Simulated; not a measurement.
`O/C([SiH3])=C/S` + H₂ → `C=C(O)[SiH3]` + H₂S at 400 K and 1 bar (hydrogenolysis of a C–S bond).

Calculated with an electronic-structure code (gas phase, PBE0-D4/def2-TZVP geometries, no zero-point term in ΔE). CBS: MP2 limit from def2 TZ/QZ plus the TZ coupled-cluster correction, frozen cores. This one scheme is used for every species. Each species was taken in one conformer, which may not be the lowest.

```json
{"species": "`O/C([SiH3])=C/S`", "CCSD(T)/CBS energy (Eh)": "-841.70296", "H − E (kJ/mol)": "222.5", "S (J/(mol·K))": "384.4"}
{"species": "H₂", "CCSD(T)/CBS energy (Eh)": "-1.17544", "H − E (kJ/mol)": "38.0", "S (J/(mol·K))": "139.0"}
{"species": "`C=C(O)[SiH3]`", "CCSD(T)/CBS energy (Eh)": "-443.92889", "H − E (kJ/mol)": "216.6", "S (J/(mol·K))": "352.5"}
{"species": "H₂S", "CCSD(T)/CBS energy (Eh)": "-398.97279", "H − E (kJ/mol)": "53.4", "S (J/(mol·K))": "215.9"}
```

H − E and S are ideal-gas, rigid-rotor, harmonic terms from PBE0-D4/def2-TZVP, for one conformer and one mirror image of each species. For small species the MP2-based limit differs from directly extrapolated CCSD(T) by up to some mEh (0.8 for H₂); such offsets cancel only in part. 1 Eh = 2625.50 kJ/mol, R = 8.31446 J/(mol·K).

Q: By hand: ΔE, ΔH, ΔS and ΔG.

A: ΔE = (-443.92889) + (-398.97279) − (-841.70296) − (-1.17544) = -0.02328 Eh = -61.1 kJ/mol. Δ(H − E) = 216.6 + 53.4 − 222.5 − 38.0 = 9.5, so ΔH = -51.6 kJ/mol. ΔS = 352.5 + 215.9 − 384.4 − 139.0 = 45.0 J/(mol·K). ΔG = -51.6 − 400 × (45.0)/1000 = -69.6 kJ/mol.

Q: By hand: the equilibrium constant, and the temperature at which ΔG would vanish if ΔH and ΔS stayed fixed.

A: log₁₀ K = −ΔG/(RT ln 10) = 9.1. ΔH and −TΔS have one sign here, so there is no such temperature.

TΔS isn't small against ΔH here. A doubt of 5 kJ/mol in ΔE shifts log₁₀ K by 0.7 here. Other conformers and mirror images would add mixing entropy, several J/(mol·K) or more a flexible species. Modes under 60 cm⁻¹, often nearly free rotors, make the harmonic entropy too high. These are equilibria of isolated gas molecules and say nothing of rates. Largest T1 diagnostic: 0.013 (customary marks: 0.02 for closed shells, 0.045 for open ones).

Wall times of runs on species here (2 to 11 atoms): PBE0-D4/def2-TZVP relaxation (4 runs), 0.15 to 52 s each; PBE0-D4/def2-TZVP vibrational analysis (4 runs), 0.15 s to 2.8 min each. They ran on 2 to 4 threads of Arm Neoverse V1 or Arm Neoverse V2 (where recorded). Some hosts were shared, so the times are rough. The program was a development build.
